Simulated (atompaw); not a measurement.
# Plane-wave convergence, PAW (atompaw) potential for Cr (Z = 24)

| Item | Value |
| --- | --- |
| Element | chromium (Cr) |
| Generator | atompaw 4.2.0.5 |
| Type | PAW |
| Functional | PBE |
| Relativity | non-relativistic |
| Frozen core | [Ar] |
| Valence charge | 6 |
| Reference configuration | 3d5 4s1 4p0 |
| Partial waves | 4s (bound): rc 3.00 bohr; 4s channel at 3.15 Ry: rc 3.00 bohr; 4p (bound, empty): rc 3.00 bohr; 4p channel at 5.05 Ry: rc 3.00 bohr; 3d (bound): rc 2.05 bohr; 3d channel at 0.65 Ry: rc 2.05 bohr |
| Local potential | bessel scheme, radius 2.75 bohr |
| Core correction | smooth core density matched at 2.45 bohr |
| Augmentation charge | sinc compensation charge, radius 2.85 bohr; PAW radius 3.00 bohr; waves and projectors: custom polynom gramschmidtortho |

The pseudo-atom Hamiltonian at the reference potential is diagonalised in spherical Bessel functions j_l(qr) that vanish at 20 bohr, with q² up to the cutoff. All-electron valence levels (Ry): 4s -0.2876, 4p -0.0723, 3d -0.2201.

How do the lowest levels (Ry) of each channel move with the cutoff, and are there ghosts?

| cutoff (Ry) | s #1 | p #1 | p #2 | d #1 | f #1 | Σ f·Δε (mRy) |
| --- | --- | --- | --- | --- | --- | --- |
| 8 | -0.2876 | -0.0723 | 0.0489 | 0.0432 | 0.1049 | 1316.5 |
| 10 | -0.2876 | -0.0723 | 0.0489 | -0.0137 | 0.1049 | 1032.0 |
| 12 | -0.2876 | -0.0723 | 0.0489 | -0.1199 | 0.1049 | 501.1 |
| 15 | -0.2876 | -0.0723 | 0.0489 | -0.1813 | 0.1049 | 194.1 |
| 18 | -0.2876 | -0.0723 | 0.0489 | -0.2138 | 0.1049 | 31.6 |
| 21 | -0.2876 | -0.0723 | 0.0489 | -0.2183 | 0.1049 | 8.9 |
| 30 | -0.2876 | -0.0723 | 0.0489 | -0.2191 | 0.1049 | 5.1 |
| 35 | -0.2876 | -0.0723 | 0.0489 | -0.2197 | 0.1049 | 2.3 |
| 40 | -0.2876 | -0.0723 | 0.0489 | -0.2200 | 0.1049 | 0.6 |
| 45 | -0.2876 | -0.0723 | 0.0489 | -0.2200 | 0.1049 | 0.4 |
| 50 | -0.2876 | -0.0723 | 0.0489 | -0.2200 | 0.1049 | 0.4 |
| 400 | -0.2876 | -0.0723 | 0.0489 | -0.2201 | 0.1049 | 0.0 |

Result: no extra level below or beside the all-electron valence levels (s, p, d, f tested); 10 mRy is reached at 21 Ry and 1 mRy at 40 Ry.

Timing: the atompaw run behind this needed 0.66 s of wall time on one thread (processor not recorded).
